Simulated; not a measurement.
Reactions of CH₄GeOS, SMILES `C[O][Ge][SH]`.

Computed with an electronic-structure code on PBE0-D4/def2-TZVP structures; ΔE is electronic, products minus reactants. CCSD(T)/CBS is the MP2 limit (def2-TZVPP, def2-QZVPP) plus CCSD(T) − MP2 in def2-TZVPP, frozen cores. This one scheme is used for every species. DFT in def2-TZVPP. B3LYP here is the variant with VWN-RPA as its local correlation; programs differ in this. def2 core potentials past Kr. For Br, Ge, Sn outer-core shells are correlated without core-valence functions, which leaves a few kJ/mol of doubt a bond. Scalar relativity is left out up to krypton. Each species was taken in one conformer, which may not be the lowest.

| reaction | B3LYP-D4 (eV) | HF/CBS(def2) (eV) | PBE-D4 (eV) | ωB97X-V (eV) |
| --- | --- | --- | --- | --- |
| `C[O][Ge][SH]` + `FC(F)(F)S` → `CSC(F)(F)F` + `[OH][Ge][SH]` | -0.58 | -0.60 | -0.62 | -0.64 |
| `C[O][Ge][SH]` + `O[SiH2]N[SiH2]Cl` → `[SH][Ge][Cl]` + `CO[SiH2]N[SiH2]O` | -0.41 | -0.45 | -0.33 | -0.36 |
| `C[O][Ge][SH]` + `C=NB[SiH3]` → `C=NB(C)[SiH3]` + `[OH][Ge][SH]` | -0.95 | -0.96 | -0.99 | -0.99 |
| `C[O][Ge][SH]` + `C[O][SnH2][NH2]` → `[SH][GeH]` + `C[O][SnH]([NH2])[O]C` | 0.68 | 0.51 | 0.70 | 0.64 |
| `C[O][Ge][SH]` + `CSB(N)F` → `C[S][Ge][SH]` + `COB(N)F` | -0.86 | -1.00 | -0.81 | -0.79 |
| `C[O][Ge][SH]` + `N[SiH](N)F` → `[NH2][Ge][SH]` + `CO[SiH](N)F` | -0.26 | -0.43 | -0.22 | -0.31 |
| `C[O][Ge][SH]` + `CO[SiH](N)[SiH3]` → `C[O][Ge][O]C` + `N[SiH]([SiH3])S` | 0.45 | 0.44 | 0.39 | 0.37 |
| `C[O][Ge][SH]` + CH₃OH → `C[O][Ge][O]C` + H₂S | 0.01 | -0.07 | 0.09 | -0.07 |
| `C[O][Ge][SH]` + HBr → `[SH][Ge][Br]` + CH₃OH | -0.51 | -0.61 | -0.54 | -0.46 |
| `C[O][Ge][SH]` + `O=CO` → `[OH][Ge][SH]` + `COC=O` | -0.15 | -0.25 | -0.14 | -0.20 |

Give the CCSD(T)/CBS values in the same order. (Estimate.)

Computed: -0.67, -0.36, -1.04, 0.58, -0.88, -0.31, 0.39, -0.02, -0.50, -0.20 eV.

Largest T1 diagnostic: 0.017, for `C=NB[SiH3]`.

Wall times of runs on species here (2 to 15 atoms): PBE-D4/def2-TZVPP single point (27 runs), 0.2 to 8.5 s each on 2 to 4 threads, plus one NVIDIA H100 GPU for 3 of the runs; PBE0-D4/def2-TZVP vibrational analysis (19 runs), 2.9 s to 3.7 min each on 2 to 4 threads. They ran on various AMD EPYC, Arm Neoverse and Intel Xeon processors (where recorded). Some hosts and some GPUs were shared with other jobs. The program was a development build.
